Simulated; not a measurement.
Task: All-electron calculation, scalar-relativistic Kohn-Sham, PBE, spin-unpolarised, spherical densities, finite nucleus; Fermi nuclear charge, rms radius of each element as measured or else 0.836 A^(1/3) + 0.57 fm. Program: a radial shooting solver on a logarithmic mesh with Libxc functionals. Response by self-consistent Sternheimer equations with the Hartree and adiabatic LDA kernel, the relativistic mass of each level held fixed and spin-orbit coupling left out. For heavy and open-shell atoms this level of theory can miss by tens of per cent. Rank Sg, Rb+, Re+ (NIST ground configurations) by static dipole polarisability, largest first.

Result: Sg 67.02, Re+ 31.36, Rb+ 9.471 bohr^3.

Run times: 3 timed runs behind this took 0.65 to 2.1 s of wall time each, on one thread (processor not recorded).
